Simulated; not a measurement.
`C[O][Ge]([NH2])([O]C)[O]C` + H₂O → `C[O][Ge]([OH])([O]C)[O]C` + NH₃  (formal hydrolysis of a Ge–N bond)

Isolated molecules relaxed with PBE0-D4/def2-TZVP; ΔE leaves out vibrations. CBS: MP2 limit from def2 TZ/QZ plus the TZ coupled-cluster correction, frozen cores. This one scheme is used for every species. For Ge outer-core shells are correlated without core-valence functions, which leaves a few kJ/mol of doubt a bond. Scalar relativity is left out up to krypton. One conformer a species, not always the lowest.

| species | CCSD/def2-TZVPP energy (Eh) |
| --- | --- |
| `C[O][Ge]([NH2])([O]C)[O]C` | -2476.39789 |
| H₂O | -76.32939 |
| `C[O][Ge]([OH])([O]C)[O]C` | -2496.26703 |
| NH₃ | -56.46834 |

(1) Work out ΔE.

Largest T1 diagnostic among the species: 0.012.

## Answers

(1) ΔE = (-2496.26703) + (-56.46834) − (-2476.39789) − (-76.32939) = -0.00809 Eh = -0.22 eV. CCSD(T)/CBS gives -0.18 eV.

The D4 term adds +0.04 eV with B3LYP and +0.02 eV with PBE0; it sums over pairs of atoms, weighted by their polarisabilities, and B3LYP, whose exchange is more repulsive, gets the larger term. At CCSD(T), def2-SVP lies −0.07 eV from the extrapolated value and def2-TZVPP −0.04 eV.

B3LYP here is the variant with VWN-RPA as its local correlation; programs differ in this.

Wall-clock times of runs on species here (3 to 19 atoms): PBE0-D4/def2-TZVPP single point (4 runs), 0.2 to 7.5 s each on 2 to 5 threads, plus one NVIDIA H100 GPU for 2 of the runs; CCSD(T)/def2-TZVPP single point (4 runs), 0.3 to 26 s each on 2 to 5 threads, plus one NVIDIA H100 GPU for 2 of the runs. The processor was AMD EPYC 7R13 (where recorded). Some hosts and some GPUs were shared, and the program was a development build.
